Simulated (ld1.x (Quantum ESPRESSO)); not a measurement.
# Am: excitation energies, all-electron against TM semilocal

```json
{
  "Element": "americium",
  "Generator": "ld1.x (Quantum ESPRESSO) 7.5",
  "Type": "norm-conserving Troullier–Martins (semilocal form)",
  "Functional": "PBE",
  "Relativity": "scalar-relativistic",
  "Frozen core": "[Rn]",
  "Valence charge": "9",
  "Reference configuration": "5f7 6d0 7s2 7p0",
  "Partial waves": "7s (bound): rc 3.55 bohr; 7p (bound, empty): rc 4.20 bohr; 6d (bound, empty): rc 4.05 bohr; 5f (bound): rc 1.75 bohr",
  "Local potential": "the f channel",
  "Core correction": "none"
}
```

Energies are relative to the spin-unpolarised reference configuration 5f7 6d0 7s2 7p0; without spin polarisation the order of configurations can differ from experiment. The frozen-core shift is the all-electron ΔE with the core orbitals held at their reference shape minus the fully relaxed ΔE.

| valence configuration | charge | ΔE all-electron (eV) | error AE − PS (meV) | frozen-core shift (meV) |
| --- | --- | --- | --- | --- |
| 5f7 6d0 7s0 7p0 | +2 | 18.267 | +264 | +69 |
| 5f6 6d0 7s0 7p0 | +3 | 40.959 | -121 | +1009 |
| 5f7 6d0 7s0 7p1 | +1 | 10.394 | +105 | +37 |
| 5f7 6d0 7s1.5 7p0 | +0.5 | 2.551 | +1.7 | +3.7 |
| 5f7 6d1 7s0 7p0 | +1 | 8.772 | +76 | +12 |
| 5f7 6d0 7s1 7p1 | 0 | 3.065 | +13 | +7.8 |

Question: What are ΔE and the potential's error for 5f7 6d0 7s1 7p0?

Answer: ΔE = 6.391 eV all-electron; the error (AE − PS) is +24 meV.

Levels in the configuration 5f7 6d0 7s1.5 7p0:

```tsv
level	all-electron (eV)	pseudo (eV)
5f	-5.529	-5.514
7s	-6.369	-6.347
```

Run time: the run behind this took 4.2 s of wall time on one thread (processor not recorded).
